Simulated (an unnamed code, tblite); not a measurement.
Cost and result up the ladder for AlCl2(CN) (AlCNCl2) (5 atoms). Total charge 0; singlet. Geometry: r2SCAN-D4/def2-SVP.

Cartesian coordinates in Å:
```
Al 0.597 -0.006 -0.035
Cl 1.496 -0.586 -1.814
Cl 1.707 0.554 1.628
C -1.318 0.013 0.076
N -2.482 0.026 0.145
```

The unnamed code on 4 threads of Arm Neoverse V1 on a shared host; xTB runs through tblite. Times are rough, summed over both states, and most runs start from the orbitals of an earlier one. PBE0-D4/def2-TZVP serves as the yardstick here, not as an exact answer. The other state is a triplet.

The xTB rows come from tblite.

xTB has no spin-polarisation term.

```csv
level,functions,wall time,vertical triplet (eV),difference from PBE0-D4/def2-TZVP (eV)
GFN1-xTB,35,-,5.35,0.05
GFN2-xTB,35,-,4.24,-1.06
PBE0-D4/def2-TZVP (with forces),173,12 s,5.30,0.00
r2SCAN-D4/def2-TZVP,173,20 s,5.23,-0.07
```
